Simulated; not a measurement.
Reactions of `O[SiH2][SiH2]CCl`.

Gas-phase electronic energies from the program, PBE0-D4/def2-TZVP geometries. CCSD(T)/CBS adds triple-zeta CCSD(T) − MP2 to the extrapolated MP2 energy (def2 sets, frozen cores). This one scheme is used for every species. DFT in def2-TZVPP. B3LYP here is the variant with VWN-RPA as its local correlation; programs differ in this. For Ge outer-core shells are correlated without core-valence functions, which leaves a few kJ/mol of doubt a bond. Scalar relativity is left out up to krypton. Each species was taken in one conformer, which may not be the lowest.

```tsv
reaction	B3LYP-D4 (kJ/mol)	B2PLYP (kJ/mol)	ωB97M-V (kJ/mol)	CCSD(T)/CBS(def2) (kJ/mol)
`O[SiH2][SiH2]CCl` + `N[CH](F)[GeH3]` → `[SiH3][SiH2]CCl` + `N[C](O)(F)[GeH3]`	127	129	123	129
`O[SiH2][SiH2]CCl` + `CC[SiH3]` → `CC[SiH2]O` + `[SiH3][SiH2]CCl`	-13	-15	-14	-14
`O[SiH2][SiH2]CCl` + PH₃ → `O[SiH2][SiH2]P` + `CCl`	-37	-37	-33	-37
`O[SiH2][SiH2]CCl` + CH₃NH₂ → `CN[SiH2]CCl` + silanol	-62	-66	-67	-63
`O[SiH2][SiH2]CCl` + H₂ → `O[SiH2][SiH3]` + `CCl`	-32	-39	-31	-30
`O[SiH2][SiH2]CCl` + `CC=S` → `CC(=S)CCl` + `O[SiH2][SiH3]`	10	10	11	11
`O[SiH2][SiH2]CCl` + SiH₄ → `[SiH3][SiH2]CCl` + silanol	-4	-8	-5	-7
`O[SiH2][SiH2]CCl` + `BOC` → `COBCCl` + `O[SiH2][SiH3]`	-18	-20	-17	-17
`O[SiH2][SiH2]CCl` + `C=N` → `C=N[SiH2][SiH2]O` + `CCl`	-50	-51	-45	-44
```

Largest T1 diagnostic: 0.016, for `CC=S`.

Wall times of runs on species here (2 to 13 atoms): PBE0-D4/def2-TZVPP single point (21 runs), 0.05 to 4.6 s each on 2 to 4 threads; CCSD(T)/def2-TZVPP single point (21 runs), 0.1 s to 5.6 min each on 2 to 4 threads, plus one NVIDIA H100 GPU for one of the runs. They ran on various AMD EPYC, Arm Neoverse and Intel Xeon processors (where recorded). Some hosts and some GPUs were shared, so the times are rough. The program was a development build.
